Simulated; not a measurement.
Reaction (ligand exchange at a Zn–O bond): `[CH3][Zn][O][AlH][NH2]` + `N=CO` → `[CH3][Zn][O]C=N` + `[NH2][AlH][OH]`

Program: an electronic-structure code. Geometries: PBE0-D4/def2-TZVP. ΔE: electronic, gas phase. CCSD(T)/CBS is the MP2 limit (def2-TZVPP, def2-QZVPP) plus CCSD(T) − MP2 in def2-TZVPP, frozen cores. This one scheme is used for every species. DFT in def2-TZVPP. Scalar relativity is left out up to krypton. One conformer a species, not always the lowest.

Is it downhill or uphill in electronic energy at CCSD(T)/CBS, and by how much? (Best estimate.)

The program gave: Uphill: ΔE = +21.8 kJ/mol.

What do these levels give: BLYP-D4, BHLYP-D4, r2SCAN, r2SCAN0, BHLYP, CCSD/CBS(def2)? (Estimate.)

The calculation gave: BLYP-D4 18.3, BHLYP-D4 21.1, r2SCAN 20.9, r2SCAN0 21.3, BHLYP 21.6, CCSD/CBS(def2) 22.5 kJ/mol.

Largest T1 diagnostic among the species: 0.016.

Leaving LDA and LC-ωPBE aside and taking each functional with its dispersion term where it has one, the values, not all of them listed here, spread over 7.6 kJ/mol, from revPBE-D4 to CAM-B3LYP-D4. LDA lies +3.6 kJ/mol from PBE without D4. At CCSD(T), def2-SVP lies +5.2 kJ/mol from the extrapolated value and def2-TZVPP −0.1 kJ/mol.

Wall-clock times of runs on species here: CCSD(T)/def2-QZVPP single point (2 runs), 4.5 s to 9.2 min each. They ran on 2 threads of Arm Neoverse V2 (where recorded), plus one NVIDIA H100 GPU for one of the runs. Some shared hosts and GPUs; development build.
